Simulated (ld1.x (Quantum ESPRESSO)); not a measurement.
# Pseudopotential generation for ytterbium (Yb): ultrasoft, PBE, fully relativistic.

ld1.x (Quantum ESPRESSO) 7.5 was run on this input:

```
&input
   title='Yb', zed=70., rel=2, dft='PBE', iswitch=3,
   config='[Xe] 4f14 5d0 6s1.5 6p0', rel_dist='average',
   nld=7, rlderiv=3.10, eminld=-4.0, emaxld=5.0, deld=0.02
 /
 &inputp
   pseudotype=3, tm=.true., lloc=-1, rcloc=0.80,
   nlcc=.false.,
   which_augfun='PSQ', rmatch_augfun=0.55,
   file_pseudopw='Yb.UPF', file_wfcaegen='ae.wfc', file_wfcncgen='nc.wfc', file_beta='beta', file_chi='chi', file_wfcusgen='us.wfc'
 /
8
6S  1  0   1.50   0.00  2.65  2.85  0.0
6S  1  0   0.00  -0.10  2.65  2.85  0.0
5P  2  1   6.00   0.00  0.55  0.65  0.0
6P  3  1   0.00   0.00  0.55  0.65  0.0
5D  3  2   0.00   0.00  2.30  2.70  0.0
5D  3  2   0.00   0.05  2.30  2.70  0.0
4F  4  3  14.00   0.00  0.60  0.70  0.0
4F  4  3   0.00   2.30  0.60  0.70  0.0
 &test
   configts(1)='4f14 5p6 5d0 6s1.5 6p0'
 /
```

Command:

```bash
ld1.x < Yb.in > Yb.out
```

Output (shortened: banner, matrices, multipoles, cross overlaps and the repeated all-electron block are left out):

```
[... start of the log left out ...]
     Wfc 5P LC norm =  0.99974981 SC norm =  0.00025017 missing  0.00000003

     Wfc 5P LC norm =  0.99978753 SC norm =  0.00021233 missing  0.00000014

     Wfc 6P LC norm =  0.99998176 SC norm =  0.00001788 missing  0.00000036

     Wfc 6P LC norm =  0.99998375 SC norm =  0.00001354 missing  0.00000271

     Wfc 5D LC norm =  0.99994634 SC norm =  0.00005354 missing  0.00000012

     Wfc 5D LC norm =  0.99995169 SC norm =  0.00004445 missing  0.00000385

     Wfc 4F LC norm =  0.99929217 SC norm =  0.00070783 missing  0.00000000

     Wfc 4F LC norm =  0.99931432 SC norm =  0.00068558 missing  0.00000011
      Wfc-us  6S rcutus= 2.862  Estimated cut-off energy=    14.85 Ry
      Wfc-us  6S rcutus= 2.862  Estimated cut-off energy=     5.69 Ry
      Wfc-us  5P rcutus= 0.655  Estimated cut-off energy=   328.48 Ry
      Wfc-us  5P rcutus= 0.655  Estimated cut-off energy=   295.46 Ry
      Wfc-us  6P rcutus= 0.655  Estimated cut-off energy=   335.65 Ry
      Wfc-us  6P rcutus= 0.655  Estimated cut-off energy=   304.32 Ry
      Wfc-us  5D rcutus= 2.722  Estimated cut-off energy=    15.24 Ry
      Wfc-us  5D rcutus= 2.722  Estimated cut-off energy=    15.19 Ry
      Wfc-us  5D rcutus= 2.722  Estimated cut-off energy=    16.44 Ry
      Wfc-us  5D rcutus= 2.722  Estimated cut-off energy=    16.21 Ry
      Wfc-us  4F rcutus= 0.706  Estimated cut-off energy=   312.06 Ry
      Wfc-us  4F rcutus= 0.706  Estimated cut-off energy=   311.78 Ry
      Wfc-us  4F rcutus= 0.706  Estimated cut-off energy=   324.55 Ry
      Wfc-us  4F rcutus= 0.706  Estimated cut-off energy=   323.46 Ry

 %%%%%%%%%%%%%%%%%%%%%%%%%%%%%%%%%%%%%%%%%%%%%%%%%%%%%%%%%%%%%%%%%%%%%%%%%%%%%%
     Error in routine find_q (1):
     too many iterations
 %%%%%%%%%%%%%%%%%%%%%%%%%%%%%%%%%%%%%%%%%%%%%%%%%%%%%%%%%%%%%%%%%%%%%%%%%%%%%%

     stopping ...
```

The run stopped because no Bessel wave vectors were found that match the logarithmic derivative at the chosen radius.

The run took about 0.32 s on one core of a shared server CPU.
